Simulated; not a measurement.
Program: an electronic-structure code. Geometries: PBE0-D4/def2-TZVP. ΔE: electronic, gas phase. CCSD(T)/CBS adds triple-zeta CCSD(T) − MP2 to the extrapolated MP2 energy (def2 sets, frozen cores). This one scheme is used for every species. Functionals use def2-TZVPP. B3LYP here is the variant with VWN-RPA as its local correlation; programs differ in this. HSE06 is defined as in plane-wave codes.

`BC1OC1=C` + NH₃ → `BN` + `C=C1CO1`  (ligand exchange at a B–C bond)

```csv
level,ΔE (kJ/mol),difference from CCSD(T)/CBS
r2SCAN-D4,-126.9,-0.3
B3LYP-D4,-130.2,-3.6
CAM-B3LYP-D4,-135.0,-8.4
HSE06,-130.8,-4.2
HF/def2-SVP,-144.6,-18.0
SCS-MP2/def2-TZVPP,-129.7,-3.1
CCSD/def2-TZVPP,-130.4,-3.8
HF/def2-QZVPP,-133.9,-7.3
MP2/CBS(def2),-125.4,1.2
CCSD/CBS(def2),-127.9,-1.3
CCSD(T)/CBS,-126.6,0
```

Largest T1 diagnostic among the species: 0.014.

In def2-TZVPP, CCSD(T) changes the Hartree–Fock value by +5.1 kJ/mol (the triples alone add +1.3 kJ/mol) and MP2 changes it by +6.4 kJ/mol. Leaving LDA and LC-ωPBE aside and taking each functional with its dispersion term where it has one, the values, not all of them listed here, spread over 12.0 kJ/mol, from CAM-B3LYP-D4 to revPBE-D4. LDA lies −6.0 kJ/mol from PBE without D4. At CCSD(T), def2-SVP lies −20.3 kJ/mol from the extrapolated value and def2-TZVPP −2.4 kJ/mol.

CCSD(T)/CBS has its own doubt, a few kJ/mol and more with outer-core shells, so smaller differences from it don't rank the levels.

Wall times of runs on species here (4 to 10 atoms): revPBE-D4/def2-TZVPP single point (4 runs), 0.55 to 2.1 s each; CAM-B3LYP-D4/def2-TZVPP single point (4 runs), 0.56 to 3.4 s each; PBE0-D4/def2-TZVP relaxation (4 runs), 2.4 to 34 s each; PBE0-D4/def2-TZVP vibrational analysis (4 runs), 7.5 s to 2.4 min each. They ran on 2 threads of various AMD EPYC and Arm Neoverse processors (where recorded). Some hosts were shared with other jobs. The program was a development build.
